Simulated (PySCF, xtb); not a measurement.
C₂H₄BClO₂Si, SMILES OB(O)C#C[SiH2]Cl.

GFN2-xTB (xtb) at its own geometry gives an orbital gap of 4.59 eV and a dipole moment of 2.21 D.

The structure is a stationary point at PBE0-D3(BJ)/def2-SVP. This is a generated structure with no PubChem entry under its InChIKey; it may be hypothetical. One conformer was computed; it need not be the lowest.

What does PySCF with PBE/def2-TZVP give? (The exact figures need the calculation; the answer reports its results.)

gap 5.14 eV (levels -7.37 and -2.22 eV), dipole 1.68 D.
